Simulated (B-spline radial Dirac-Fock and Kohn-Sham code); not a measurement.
## Photoelectron lines of Ba⁷⁺ at 7580 eV

System: Ba⁷⁺, [Kr] 4d10 5s2 5p1.

Input file task.json (cfg lists n, l and occupation; rrms is the nuclear radius in fm):

```json
{"items": [{
  "Z": 56,
  "q": 7,
  "cfg": [[1, 0, 2], [2, 0, 2], [2, 1, 6], [3, 0, 2], [3, 1, 6], [3, 2, 10], [4, 0, 2], [4, 1, 6], [4, 2, 10], [5, 0, 2], [5, 1, 1]],
  "A": 138,
  "rrms": 4.8378,
  "do": ["binding", "quiet", "photo", "scan"],
  "hv": [33.8, 34.2, 66.3, 92.2, 93.7, 270.0, 315.0, 347.0, 949.0, 1050.0, 2380.0, 3030.0, 3320.0, 3460.0, 5330.0, 6140.0, 7580.0, 8190.0, 14600.0, 33200.0, 39100.0, 58800.0, 66300.0, 109000.0]
}]}
```

Command: `python xray_run.py task.json out`

Level of theory: Dirac-Hartree-Slater photoionisation with all multipoles and Dirac-Fock thresholds; a radial finite-basis atomic code. The asymmetry parameter β is from the dipole term alone. Kinetic energies are from the vacuum level. Open shells are spread statistically over j, without multiplet splitting.

```
subshell  electrons  binding (eV)  kinetic (eV)  σ (kb)     β
      2s          2        6096.7        1483.3    14.3  1.99
   2p1/2          2        5726.3        1853.7    20.0  1.42
   2p3/2          4        5349.3        2230.7    34.4  1.50
      3s          2        1395.9        6184.1    3.23  1.99
   3p1/2          2        1240.4        6339.6    2.99  1.47
   3p3/2          4        1166.0        6414.0    5.22  1.54
   3d3/2          4         896.8        6683.2    1.42  0.97
   3d5/2          6         881.4        6698.6    1.95  0.91
      4s          2         361.1        7218.9   0.753  1.99
   4p1/2          2         302.2        7277.8   0.621  1.46
   4p3/2          4         286.6        7293.4    1.08  1.53
   4d3/2          4         189.0        7391.0   0.263  0.94
   4d5/2          6         186.4        7393.6   0.360  0.88
      5s          2         115.0        7465.0   0.166  1.99
   5p1/2       0.33         100.2        7479.8  0.0209  1.45
   5p3/2       0.67         97.24        7482.8  0.0365  1.52
```

Branching ratios of the spin-orbit partners (statistical value in brackets): 2p 1.72 (2.00), 3p 1.74 (2.00), 3d 1.37 (1.50), 4p 1.74 (2.00), 4d 1.37 (1.50), 5p 1.75 (2.00).

Run: 5.0 s of CPU time on 1 thread of Neoverse-V1 (shared host), peak memory 0.36 GiB.

Values without a named source are computed, but for edge energies of neutral atoms, which are taken from tables.
